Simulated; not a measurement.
Vertical singlet–triplet gap (eV) of eight silicon and germanium compounds: PBE beside PBE0, computed with an electronic-structure code for isolated molecules in the bases named; differences from unrounded values. The eight are the first of their class met in an unordered collection, after screening for sound electronic states; none was chosen by its value. Functionals give these values as differences of separate SCF runs (ΔSCF), EOM-CCSD as a root; each molecule has one DFT geometry for both levels.

| molecule | basis | PBE0 |
|---|---|---|
| C4H11NSi, SMILES N([SiH2]C)=C(C)C | def2-SVPD | 3.61 |
| CH6F2OSi2, SMILES OC([SiH2]F)[SiH2]F | def2-SVPD | 5.44 |
| ClGeH3Se, SMILES Cl[Se][GeH3] | def2-SVPD | 1.99 |
| CH3Cl2NSi2, SMILES Cl[Si]1(Cl)C=N[SiH2]1 | def2-TZVPD | 2.80 |
| C₂H₁₂OSi₃, SMILES [SiH2](O[C@@H](C)[SiH3])[SiH3] | def2-SVPD | 5.51 |
| C2H3Cl2FSi, SMILES F/C(=C/Cl)[SiH2]Cl | def2-SVPD | 3.58 |
| FH5SSi2, SMILES F[SiH2]S[SiH3] | def2-SVPD | 5.75 |
| Si(H)2(Et)(NH2) (C₂H₉NSi), SMILES [SiH2](N)CC | def2-SVPD | 5.91 |

Estimate the PBE values and say how PBE differs from PBE0 over the set. (Estimate from the structure and the level; the computed values follow.)


```json
[
 {"molecule": "C4H11NSi, SMILES N([SiH2]C)=C(C)C", "PBE": "3.61", "difference": "0.01"},
 {"molecule": "CH6F2OSi2, SMILES OC([SiH2]F)[SiH2]F", "PBE": "4.95", "difference": "-0.50"},
 {"molecule": "ClGeH3Se, SMILES Cl[Se][GeH3]", "PBE": "1.92", "difference": "-0.06"},
 {"molecule": "CH3Cl2NSi2, SMILES Cl[Si]1(Cl)C=N[SiH2]1", "PBE": "2.79", "difference": "-0.01"},
 {"molecule": "C₂H₁₂OSi₃, SMILES [SiH2](O[C@@H](C)[SiH3])[SiH3]", "PBE": "5.12", "difference": "-0.40"},
 {"molecule": "C2H3Cl2FSi, SMILES F/C(=C/Cl)[SiH2]Cl", "PBE": "3.61", "difference": "0.04"},
 {"molecule": "FH5SSi2, SMILES F[SiH2]S[SiH3]", "PBE": "5.40", "difference": "-0.35"},
 {"molecule": "Si(H)2(Et)(NH2) (C₂H₉NSi), SMILES [SiH2](N)CC", "PBE": "5.59", "difference": "-0.33"}
]
```
PBE lies below PBE0 in 6 and above it in 2 of the eight; the mean signed difference is -0.20 and the largest -0.50 eV.
